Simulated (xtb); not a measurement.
Intended: sulfuric acid (H₂O₄S), singlet, geometry from GFN2-xTB, atoms displaced at random by about 0.06 Å a coordinate, GFN2-xTB (xtb).

Here is a job for xtb.
```
$ xtb mol.xyz --gfn 2 --chrg 0 --uhf 0 --ohess --alpb css2 --json

# file mol.xyz
7

O     -0.60454285     1.37496927     0.27208080
S     -0.14691657    -0.02923335    -0.01008850
O     -0.64057580    -0.50752788    -1.31125706
O     -0.27020490    -1.00764346     1.18364936
O      1.54965115     0.16625083    -0.20816534
H     -0.85703188     1.75166759    -0.61705065
H      1.85275100    -0.05377205     0.74263968
```

Output, abridged:

```
   ID    Z sym.   atoms
    1    8 O      1, 3-5
    2   16 S      2
    3    1 H      6, 7

           -------------------------------------------------
          |                Calculation Setup                |
           -------------------------------------------------

########################################################################
[ERROR] Program stopped due to fatal error
-2- Could not setup defaults
-1- solv_model_loadInternalParam: solvent: 'css2' is not parametrized
########################################################################
```

Problem. What went wrong, and how is it mended?

Solution. The solvent name is misspelt. The program stops before any SCF cycle: `-1- solv_model_loadInternalParam: solvent: 'css2' is not parametrized`. Mend: a solvent from the ALPB list, or none as in the mended run.
```diff
-$ xtb mol.xyz --gfn 2 --chrg 0 --uhf 0 --ohess --alpb css2 --json
+$ xtb mol.xyz --gfn 2 --chrg 0 --uhf 0 --ohess --json
```
The mended run converges to -20.55186 Eh.
